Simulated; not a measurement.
The aim was a calculation of Cl2Te, triplet, geometry from GFN2-xTB (a higher spin typed on purpose: for a closed-shell molecule this is an excited state) (core potentials on Te) with HF/def2-SV(P) run with an electronic-structure code.

Input for the program:
Input:
```yaml
crystal:
  periodic: [false, false, false]
  atoms:
    - {symbol: Te, position_ang: [-0.12896542, -0.09806764, 1.39692936]}
    - {symbol: Cl, position_ang: [2.17158996, 2.56075151, -2.26903326]}
    - {symbol: Cl, position_ang: [-1.77710754, -2.26077988, -2.00392709]}
basis:
  gaussian:
    orbitals: def2-SV_P_.json
hamiltonian:
  xc: hf
magnetization: {spin_polarized: true, initial_magnetization: 2}
```
The basis file holds def2-SV(P) in the JSON format of the Basis Set Exchange.

What the program printed (banner, timings and long lists left out):

```
Functional definition: HF
653 factors; integrals over basis functions are off by at most 1.6e-4 eV
mean field evaluation 1: about -32246.4983 eV, gradient 2.3e1 eV
mean field evaluation 2: about -32246.5018 eV, gradient 2.3e1 eV
mean field evaluation 4: about -32192.5590 eV, gradient 5.3e1 eV
mean field evaluation 8: about -32257.8953 eV, gradient 8.6e0 eV
mean field evaluation 16: about -32261.5101 eV, gradient 9.4e0 eV
mean field evaluation 32: about -32262.3514 eV, gradient 8.7e-3 eV
mean field evaluation 64: about -32262.3558 eV, gradient 4.7e-2 eV
mean field evaluation 96: about -32262.3559 eV, gradient 5.1e-4 eV
mean field evaluation 128: about -32262.8212 eV, gradient 1.1e-1 eV
mean field evaluation 160: about -32262.8106 eV, gradient 1.1e-2 eV
mean field evaluation 192: about -32261.5975 eV, gradient 1.0e1 eV
mean field evaluation 224: about -32262.7159 eV, gradient 4.1e0 eV
mean field evaluation 256: about -32262.8170 eV, gradient 8.7e-2 eV
mean field evaluation 288: about -32262.8103 eV, gradient 2.2e-2 eV
mean field evaluation 320: about -32262.8180 eV, gradient 1.2e-2 eV
mean field evaluation 352: about -32262.8092 eV, gradient 1.1e-1 eV
mean field evaluation 384: about -32262.7551 eV, gradient 9.1e-1 eV
mean field evaluation 416: about -32262.7634 eV, gradient 8.7e-1 eV
mean field evaluation 448: about -32262.7606 eV, gradient 6.2e-3 eV
mean field evaluation 480: about -32262.8193 eV, gradient 1.7e-2 eV
mean field evaluation 512: about -32262.7717 eV, gradient 1.4e-1 eV
mean field evaluation 544: about -32262.7959 eV, gradient 3.3e-2 eV
mean field evaluation 576: about -32262.7573 eV, gradient 5.5e-1 eV
mean field evaluation 608: about -32262.7863 eV, gradient 1.5e-1 eV
mean field evaluation 640: about -32262.2544 eV, gradient 2.8e0 eV
mean field evaluation 672: about -32262.8068 eV, gradient 1.3e-2 eV
mean field evaluation 704: about -32258.5030 eV, gradient 5.9e0 eV
mean field evaluation 736: about -32262.3556 eV, gradient 8.2e-3 eV
mean field evaluation 768: about -32262.8047 eV, gradient 8.9e-2 eV
mean field evaluation 800: about -32262.8137 eV, gradient 1.6e-2 eV
mean field evaluation 832: about -32262.7164 eV, gradient 2.2e0 eV
mean field -32262.82183770 eV, -1185.6368340092 hartree, gradient 3.2e-6 eV, S^2 3.018263; 12 other end points of the search recorded, 0 dependent functions left out
reference -32262.82183770 eV, -1185.6368340092 hartree; 30, 28 occupied and 32, 34 virtual orbitals, 653 factors
Total energy: -32262.82183770 eV, -1185.6368340092 hartree
```

Q: Diagnose this run.

A: Coordinates in bohr were typed under position_ang. The run ends without an error, but with the wrong result: -1185.63683 Eh against -1185.67611 Eh for the correct input (24.65 kcal/mol). Signs: <S^2> 3.02 in place of 2.05. Mend: convert them to ångström.
Input:
```diff
   atoms:
-    - {symbol: Te, position_ang: [-0.12896542, -0.09806764, 1.39692936]}
-    - {symbol: Cl, position_ang: [2.17158996, 2.56075151, -2.26903326]}
-    - {symbol: Cl, position_ang: [-1.77710754, -2.26077988, -2.00392709]}
+    - {symbol: Te, position_ang: [-0.06824556, -0.05189516, 0.73922318]}
+    - {symbol: Cl, position_ang: [1.14915592, 1.35509134, -1.20072069]}
+    - {symbol: Cl, position_ang: [-0.94040481, -1.19635319, -1.06043255]}
 basis:
```
